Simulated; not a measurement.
Total energies of `C[Si](C)(C)C#Cc1cc2sc(-c3cc4sc(-c5cc6sc(C#C[Si](C)(C)C)cc6s5)cc4s3)cc2s1` from the program at LDA (SPW92)/def2-SVP, gas phase (1 Eh = 27.2114 eV = 2625.5 kJ/mol). The reference geometry is relaxed at PBE-D4/def2-SVP.

| state | geometry | energy (Eh) |
| --- | --- | --- |
| charge 0 singlet | reference | -4027.44287 |
| charge 1 doublet | reference | -4027.21801 |
| charge -1 doublet | reference | -4027.50829 |
| free C atom (triplet) | – | -37.41986 |
| free Si atom (triplet) | – | -288.10233 |
| free S atom (triplet) | – | -396.58129 |
| free H atom (doublet) | – | -0.47751 |

Single mean-field runs in def2-SVP are fitted with def2-universal-jkfit.

(1) Work out the vertical ionisation energy to the doublet.

(2) Work out the vertical electron affinity, to the doublet.

(3) Give the fundamental gap IE − EA, the Mulliken electronegativity (IE + EA)/2 and the hardness (IE − EA)/2.

(4) What is the binding energy per atom against free atoms?

(1) E(charge 1 doublet) − E(charge 0 singlet) = -4027.21801 − (-4027.44287) = 0.22486 Eh = 6.12 eV. For comparison, −ε of the highest occupied level is 4.76 eV at this level, 1.36 eV less.

(2) E(charge 0 singlet) − E(charge -1 doublet) = -4027.44287 − (-4027.50829) = 0.06542 Eh = 1.78 eV. The basis lacks diffuse functions, which makes affinities too small.

(3) From the values in Eh: IE − EA = 0.22486 − 0.06542 = 0.15944 Eh = 4.34 eV; (IE + EA)/2 = 3.95 eV; (IE − EA)/2 = 2.17 eV. The HOMO–LUMO gap of the same run is 1.63 eV, 2.71 eV smaller than the fundamental gap.

(4) Atoms: 28 × (-37.41986) + 2 × (-288.10233) + 6 × (-396.58129) + 24 × (-0.47751) = -4014.90872 Eh. Binding: -4014.90872 − (-4027.44287) = 12.53415 Eh = 341.07 eV, or 5.68 eV for each of 60 atoms (no zero-point energy, no counterpoise term).

Timing: 3 timed runs behind this (inputs of 60 atoms) took 6 to 11 s of wall time each, on one NVIDIA H100 GPU, with 2 threads of AMD EPYC 7R13. Launch command: `dft run in.yaml --threads 2 --pin off --events-out ev --progress --plain --max-ram 32768MiB --backend cuda --devices 0, --max-vram 18GiB`. The hosts and some GPUs were shared, so the times are rough. The program was a development build.
